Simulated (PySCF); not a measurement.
Bonds (- single, = double, # triple, : aromatic): C1-O2 1.407 Å, O2-C3 1.353 Å, C3-F4 1.376 Å, C3-C5 1.521 Å, C5-F6 1.347 Å, C5-F7 1.340 Å. C1 carries H8, H9, H10; C3 carries H11; C5 carries H12. Stereochemistry as in CO[C@H](F)C(F)F.

Geometry: PBE0-D3(BJ)/def2-SVP; GIAO shifts from PySCF 2.14, gas phase, non-relativistic, averaged over equivalent atoms.

At PBE0/6-31G (73 basis functions, 6 s wall time on 1 thread of an Arm Neoverse V2, shared host):
```json
{"atoms": "C5", "δ (ppm)": "112.5"}
{"atoms": "C3", "δ (ppm)": "107.0"}
{"atoms": "C1", "δ (ppm)": "53.9"}
{"atoms": "O2", "δ (ppm)": "42.7"}
{"atoms": "F6", "δ (ppm)": "-154.8"}
{"atoms": "F7", "δ (ppm)": "-163.9"}
{"atoms": "F4", "δ (ppm)": "-175.8"}
{"atoms": "H12", "δ (ppm)": "5.71"}
{"atoms": "H11", "δ (ppm)": "4.83"}
{"atoms": "H8/H9/H10", "δ (ppm)": "3.74"}
```

References, each an isolated molecule treated in the same way: TMS for 13C (σ = 199.54 ppm) and 1H (σ = 32.61 ppm); H2O for 17O (σ = 318.49 ppm); CFCl3 for 19F (σ = 177.36 ppm).

Predict the values at PBE0/def2-TZVP on the same geometry.

## Answers


| atoms | δ at PBE0/def2-TZVP | change |
| --- | --- | --- |
| C5 | 115.3 | +2.8 |
| C3 | 110.8 | +3.8 |
| C1 | 56.6 | +2.7 |
| O2 | 63.0 | +20.3 |
| F6 | -145.2 | +9.6 |
| F7 | -157.9 | +6.0 |
| F4 | -161.6 | +14.2 |
| H12 | 5.60 | -0.11 |
| H11 | 4.93 | +0.10 |
| H8/H9/H10 | 3.49 | -0.25 |

Scale: TMS for 13C (σ = 186.65 ppm) and 1H (σ = 31.48 ppm); 17O (σ = 332.57 ppm) vs H2O; CFCl3 for 19F (σ = 178.85 ppm) (reference shieldings calculated alike).

The largest change is at O2 (ether oxygen). Cost: 247 basis functions, 30 s wall time on 1 thread of an Arm Neoverse V2, shared host. The order of the carbon signals is the same at both levels.

Unscaled 19F shifts against computed CFCl3 carry errors that often reach 10 to 50 ppm. Experimental scales use liquid or dissolved standards, which lie at an offset from isolated H2O (liquid H2O: subtract about 36 ppm).
